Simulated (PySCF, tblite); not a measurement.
Isomers of C6H14ClFSi, one GFN2-xTB conformer each. Single-point energies are computed at PBE0/pcSseg-1 (PySCF, gas phase, no added dispersion term), electronic only.

```
                         SMILES  GFN2-xTB relative energy (kcal/mol)
   CC[C@@H](F)C[C@H](C)[SiH2]Cl                                 14.8
CC[C@@](C)([SiH3])[C@@](C)(F)Cl                                 42.8
        CC(C)(Cl)C(C)(C)[SiH2]F                                  0.0
      CC(C)[C@@](F)([SiH3])CCCl                                 47.4
       CC[Si@@H](F)C[C@H](C)CCl                                 12.9
```

Conformers: `[CH3:1][CH2:2][C@@H:3]([F:4])[CH2:5][C@H:6]([CH3:7])[SiH2:8][Cl:9]` with C1–C2–C3–F4 63°, C2–C3–C5–C6 171°, C3–C5–C6–C7 -178°, C5–C6–Si8–Cl9 164°; `[CH3:1][CH2:2][C@@:3]([CH3:4])([SiH3:5])[C@@:6]([CH3:7])([F:8])[Cl:9]` with C1–C2–C3–C4 -179°, C2–C3–C6–C7 169°; `[CH3:1][C:2]([CH3:3])([Cl:4])[C:5]([CH3:6])([CH3:7])[SiH2:8][F:9]` with C1–C2–C5–C6 167°, C2–C5–Si8–F9 157°; `[CH3:1][CH:2]([CH3:3])[C@@:4]([F:5])([SiH3:6])[CH2:7][CH2:8][Cl:9]` with C1–C2–C4–F5 -176°, C2–C4–C7–C8 169°, C4–C7–C8–Cl9 -178°; `[CH3:1][CH2:2][Si@@H:3]([F:4])[CH2:5][C@H:6]([CH3:7])[CH2:8][Cl:9]` with C1–C2–Si3–F4 176°, C2–Si3–C5–C6 -173°, Si3–C5–C6–C7 -165°, C5–C6–C8–Cl9 61°.

Question: What does PBE0/pcSseg-1 give for the same structures?

Answer: 
```tsv
SMILES	PBE0/pcSseg-1 E (Eh)	PBE0/pcSseg-1 (kcal/mol)	GFN2-xTB (kcal/mol)	point group
CC[Si@@H](F)C[C@H](C)CCl	-1085.95667	0.0	12.9	C1
CC(C)(Cl)C(C)(C)[SiH2]F	-1085.94075	10.0	0.0	C1
CC[C@@H](F)C[C@H](C)[SiH2]Cl	-1085.93376	14.4	14.8	C1
CC[C@@](C)([SiH3])[C@@](C)(F)Cl	-1085.87352	52.2	42.8	C1
CC(C)[C@@](F)([SiH3])CCCl	-1085.86615	56.8	47.4	C1
```

GFN2-xTB puts CC(C)(Cl)C(C)(C)[SiH2]F lowest instead; measured from each level's own lowest isomer, the values differ by up to 12.9 kcal/mol (CC[Si@@H](F)C[C@H](C)CCl: 12.9 against 0.0). As drawn, the lowest has an Si–F bond, which the highest lacks.

Question: Which frontier levels, dipoles and rotational constants go with these structures?

Answer: 
```json
{"SMILES": "CC[Si@@H](F)C[C@H](C)CCl", "HOMO (eV, PBE0/pcSseg-1)": "-8.18", "LUMO (eV)": "0.67", "dipole (D)": "2.75", "A, B, C (MHz)": "1673, 580.3, 525.3"}
{"SMILES": "CC(C)(Cl)C(C)(C)[SiH2]F", "HOMO (eV, PBE0/pcSseg-1)": "-8.17", "LUMO (eV)": "0.39", "dipole (D)": "2.73", "A, B, C (MHz)": "1586, 910.5, 791.1"}
{"SMILES": "CC[C@@H](F)C[C@H](C)[SiH2]Cl", "HOMO (eV, PBE0/pcSseg-1)": "-8.19", "LUMO (eV)": "0.94", "dipole (D)": "3.51", "A, B, C (MHz)": "2538, 494.5, 430.2"}
{"SMILES": "CC[C@@](C)([SiH3])[C@@](C)(F)Cl", "HOMO (eV, PBE0/pcSseg-1)": "-8.47", "LUMO (eV)": "0.42", "dipole (D)": "2.04", "A, B, C (MHz)": "1427, 991.3, 870.9"}
{"SMILES": "CC(C)[C@@](F)([SiH3])CCCl", "HOMO (eV, PBE0/pcSseg-1)": "-8.34", "LUMO (eV)": "0.51", "dipole (D)": "2.47", "A, B, C (MHz)": "1779, 578.6, 544.9"}
```

Question: What happens when harmonic zero-point energies from GFN2-xTB frequencies are added?

Answer: 
| SMILES | ZPE (kcal/mol) | electronic (kcal/mol) | with ZPE (kcal/mol) |
| --- | --- | --- | --- |
| CC[Si@@H](F)C[C@H](C)CCl | 118.1 | 0.0 | 0.0 |
| CC(C)(Cl)C(C)(C)[SiH2]F | 117.1 | 10.0 | 9.0 |
| CC[C@@H](F)C[C@H](C)[SiH2]Cl | 117.4 | 14.4 | 13.7 |
| CC[C@@](C)([SiH3])[C@@](C)(F)Cl | 114.8 | 52.2 | 48.9 |
| CC(C)[C@@](F)([SiH3])CCCl | 114.8 | 56.8 | 53.5 |

The zero-point energies span 3.3 kcal/mol. The order is unchanged.

Wall time of the runs with 23 atoms in the input: PBE0/pcSseg-1 NMR shielding in PySCF (5 runs), 1.7 to 2.2 min each. They ran on one thread of Arm Neoverse N1. Each time covers all that its run computed. The hosts were shared, so the times are rough.
